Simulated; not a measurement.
Polarisabilities and homonuclear dispersion coefficients (atomic units). All-electron calculation, non-relativistic Kohn-Sham, PBE, spin-polarised, spherical densities, point nucleus. Program: a radial shooting solver on a logarithmic mesh with Libxc functionals. Response by self-consistent Sternheimer equations with the Hartree and adiabatic LDA kernel. "Uncoupled" leaves out the induced potential. Quadrupole and octupole values are given only where no p, d or f shell is open. The Sternheimer factor gamma scales a distant field gradient at the nucleus by 1 - gamma.

species  configuration  alpha1 (bohr^3)  alpha1, uncoupled  alpha2 (bohr^5)  alpha3 (bohr^7)      C6     C8  Sternheimer gamma  recommended alpha1
Ar                [Ar]            11.99              17.89            62.04            707.1   70.02   1901              -32.0    11.083 +/- 0.007
K+                [Ar]            5.722              8.840            18.24            124.0   24.52  431.7              -19.5                   -
Ca2+              [Ar]            3.337              5.245            7.508            35.62   11.05  141.9              -14.0                   -
Sc3+              [Ar]            2.162              3.430            3.665            13.08   5.726  56.84              -10.9                   -
Ti4+              [Ar]            1.497              2.389            1.992            5.599   3.252  25.87              -8.92                   -
V5+               [Ar]            1.086              1.739            1.167            2.667   1.974  12.91              -7.52                   -
Cr6+              [Ar]           0.8165              1.310           0.7236            1.376   1.260  6.905              -6.49                   -
Mn7+              [Ar]           0.6308              1.013           0.4689           0.7554  0.8369  3.904              -5.70                   -
Fe8+              [Ar]           0.4984             0.8005           0.3150           0.4363  0.5746  2.310              -5.08                   -

Recommended values: Schwerdtfeger and Nagle, table of static dipole polarisabilities (2023 update), measured or computed.

Run times: 9 timed runs behind this needed 1 to 1.2 s of wall time each (median 1.1 s), on one thread (processor not recorded).
